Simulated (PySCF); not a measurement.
Ga(H)(OH)2(SH2) (GaH5O2S), SMILES S.[OH][GaH][OH] (of its parts, which are bonded in the computed structure), neutral, multiplicity 1.

Coordinates come from a B3LYP-D3(BJ)/def2-SVP optimisation. The structure was generated by enumeration; whether it is a known compound was not checked. Other conformers were not sampled.

Two levels are set side by side: PBE/def2-TZVP (PySCF) and CAM-B3LYP/def2-TZVP (PySCF). Same geometry, gas phase. Differences are taken from unrounded values.

| quantity | CAM-B3LYP | PBE | PBE minus CAM-B3LYP |
|---|---|---|---|
| orbital gap (eV) | 10.38 | 5.48 | -4.90 |
| highest occupied level (eV) | -9.33 | -6.47 | 2.86 |
| lowest empty level (eV) | 1.05 | -0.99 | -2.04 |
| dipole moment (D) | 1.82 | 1.76 | -0.05 |
| mean polarisability (bohr³) | 55.7 | 59.6 | 3.9 |

Without exact exchange PBE keeps part of each electron's self-repulsion, which lifts occupied levels and narrows the gap. PBE's more diffuse valence density responds more strongly to a field. Differences between two approximate levels are no errors against the true value.

Rough cost on one machine, each run with all the roots and properties that it gave: CAM-B3LYP against PBE within a factor of 2.
